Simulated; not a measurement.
Ideal-gas functions of CH4BClO (`OCBCl`) at 400 K and 1 bar, from a frequency run at PBE0-D4/def2-TZVP.

Molar mass 78.31 g/mol, point group Cs (symmetry number 1), electronic degeneracy 1, moments of inertia 36.621, 145.034, 178.616 u Å². Harmonic wavenumbers (cm⁻¹, unscaled): 133, 187, 239, 541, 553, 758, 877, 893, 1108, 1178, 1238, 1270, 1388, 1443, 2666, 2967, 2979, 3817.

Use S(trans) = R[1.5 ln M + 2.5 ln T − 1.1517]; rotational temperatures θ = 24.2544 K / I; S(rot) = R[ln(√π/σ · √(T³/θAθBθC)) + 1.5]; for each mode x = 1.438777 ν̃/T, S = R[x/(eˣ − 1) − ln(1 − e⁻ˣ)] and H = RT x/(eˣ − 1); 1 cm⁻¹ = 0.0119627 kJ/mol; R = 8.31446 J/(mol·K).

Q: By hand: the entropy, in J/(mol·K).

A: Translation 169.3. Rotation: θ = 0.6623, 0.1672, 0.1358 K, giving 109.4. Vibration, mode by mode: 14.52, 11.77, 9.82, 3.98, 3.84, 2.15, 1.53, 1.46, 0.78, 0.64, 0.53, 0.49, 0.34, 0.29, 0.01, 0.00, 0.00, 0.00, in all 52.2. Electronic 0.0. Sum 330.9 J/(mol·K).

Q: By hand: H − E and G − E in kJ/mol, counted from the electronic energy.

A: Zero-point energy ½ × 24235 × 0.0119627 = 145.0; thermal vibration 11.7; translation, rotation and pV give 4 RT = 13.3. H − E = 170.0 kJ/mol, and G − E = 170.0 − 400 × 330.9/1000 = 37.6 kJ/mol.

Vibration gives 16 % of the entropy, 14.5 J/(mol·K) of it from the mode under 150 cm⁻¹: soft modes count most, and the harmonic formula is weakest for them. The sum counts one conformer and one mirror image; others add a mixing term.

Wall times of runs on this molecule (8 atoms): PBE0-D4/def2-TZVP relaxation, 25 s; PBE0-D4/def2-TZVP vibrational analysis, 99 s. They ran on 2 threads of Arm Neoverse V1. The hosts were shared with other jobs. The program was a development build.
